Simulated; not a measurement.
Values are calculated unless marked as measured or tabulated.
Task: Coulomb parameter of the 5f shell of neutral fermium in the model configuration [Rn] 5f10.5 7s2 7p1.5, as a second difference U = [E(n + 0.25) + E(n - 0.25) - 2 E(n)] / (0.25)^2 with all orbitals relaxed. "Bare": the charge of the atom changes with n. "Screened": the 7p shell takes up the change at fixed total charge, which measures U(5f,5f) + U(7p,7p) - 2 U(5f,7p). Level of theory: scalar-relativistic Kohn-Sham, PBE, spin-unpolarised, spherical densities, point nucleus (a radial shooting solver on a logarithmic mesh with Libxc functionals). Estimate both.

Result: U(bare) = 12.586 eV, U(screened by 7p) = 6.847 eV, against the Slater integral F0(5f,5f) = 23.589 eV with frozen orbitals. The step up makes a negative ion, whose loosely bound charge lowers the bare value.

Timing: 5 timed runs behind this needed 0.2 s of wall time each, on one thread (processor not recorded).
